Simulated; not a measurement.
Reactions of C2H10OSi2, SMILES `C[SiH2]C[SiH2]O`.

Computed with an electronic-structure code on PBE0-D4/def2-TZVP structures; ΔE is electronic, products minus reactants. CCSD(T)/CBS adds triple-zeta CCSD(T) − MP2 to the extrapolated MP2 energy (def2 sets, frozen cores). This one scheme is used for every species. DFT in def2-TZVPP. For As, Br, Ga, Ge outer-core shells are correlated without core-valence functions, which leaves a few kJ/mol of doubt a bond. Scalar relativity is left out up to krypton. One conformer a species, not always the lowest.

| reaction | CCSD(T)/CBS(def2) (kJ/mol) |
| --- | --- |
| `C[SiH2]C[SiH2]O` + CH₄ → `C[SiH2]O` + `C[SiH2]C` | 12 |
| `C[SiH2]C[SiH2]O` + HBr → `C[SiH2]CBr` + `O[SiH3]` | ? |
| `C[SiH2]C[SiH2]O` + `[SiH3][GaH][SH]` → `O[SiH2]C[SiH2]S` + `[CH3][GaH][SiH3]` | 59 |
| `C[SiH2]C[SiH2]O` + `O[AsH2]` → `C[SiH2][AsH]O` + `C[SiH2]O` | -22 |
| `C[SiH2]C[SiH2]O` + `N[SiH](O)F` → `O[SiH2]N[SiH](O)F` + `C[SiH2]C` | ? |
| `C[SiH2]C[SiH2]O` + `[OH][GeH3]` → `C[SiH2][GeH2][OH]` + `C[SiH2]O` | -7 |
| `C[SiH2]C[SiH2]O` + `[SiH3]CS` → `O[SiH2]SC[SiH3]` + `C[SiH2]C` | ? |
| `C[SiH2]C[SiH2]O` + `O=C[O][GeH3]` → `C[SiH2][O][GeH3]` + `O=CC[SiH2]O` | -55 |
| `C[SiH2]C[SiH2]O` + `[SiH3]P` → `O[SiH2]P[SiH3]` + `C[SiH2]C` | -22 |
| `C[SiH2]C[SiH2]O` + `[AsH3]` → `O[SiH2]C[AsH2]` + `C[SiH3]` | 30 |

Q: Fill in the missing values. (Estimate.)

A: the program gave: `C[SiH2]C[SiH2]O` + HBr → `C[SiH2]CBr` + `O[SiH3]`: +69.6 kJ/mol; `C[SiH2]C[SiH2]O` + `N[SiH](O)F` → `O[SiH2]N[SiH](O)F` + `C[SiH2]C`: -65.6 kJ/mol; `C[SiH2]C[SiH2]O` + `[SiH3]CS` → `O[SiH2]SC[SiH3]` + `C[SiH2]C`: -54.1 kJ/mol.

Largest T1 diagnostic: 0.015, for `O=C[O][GeH3]`.

Wall times of runs on species here (2 to 15 atoms): PBE0-D4/def2-TZVPP single point (26 runs), 0.25 to 14 s each on 2 to 4 threads, plus one NVIDIA H100 GPU for 2 of the runs; PBE0-D4/def2-TZVP vibrational analysis (18 runs), 1.7 s to 5.6 min each on 2 to 4 threads. They ran on various AMD EPYC, Arm Neoverse and Intel Xeon processors (where recorded). Some hosts and some GPUs were shared with other jobs. The program was a development build.
